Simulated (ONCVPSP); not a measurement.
**Building the ONCV potential for nickel (Ni) (PBEsol, scalar-relativistic).**

- Element: nickel (Ni)
- Generator: ONCVPSP 4.0.1
- Type: optimised norm-conserving Vanderbilt (ONCV)
- Functional: PBEsol
- Relativity: scalar-relativistic
- Frozen core: [Ar]
- Valence charge: 10
- Reference configuration: 3d8 4s1 (charge +1)
- Partial waves: 4s: rc 1.75 bohr, ncon 4, nbas 8, qcut 2.9 1/bohr, 2 projectors, debl 2.8 Ha; p scattering state at 0.4 Ha: rc 1.35 bohr, ncon 4, nbas 8, qcut 7.1 1/bohr, 1 projector; 3d: rc 1.45 bohr, ncon 5, nbas 10, qcut 10.3 1/bohr, local
- Local potential: the d channel
- Core correction: Teter function, fcfact 4.5, rcfact 1.2

All-electron outer shells of the reference configuration (PBEsol, scalar-relativistic, ld1.x):

```csv
shell,level (eV),outermost node (bohr),outermost maximum (bohr)
3p,-80.38,0.27,0.65
3d,-17.95,–,0.63
4s,-13.18,0.92,2.13
```

Problem. Is a potential produced?

Solution. No. ONCVPSP 4.0.1 stopped with "test_data: rc < rc(lloc) for l = 1. Not allowed.": the input breaks a rule of the program: no channel may have a smaller radius than the local channel.

The ONCVPSP run behind this lasted 0.01 s of wall time on one thread (processor not recorded).
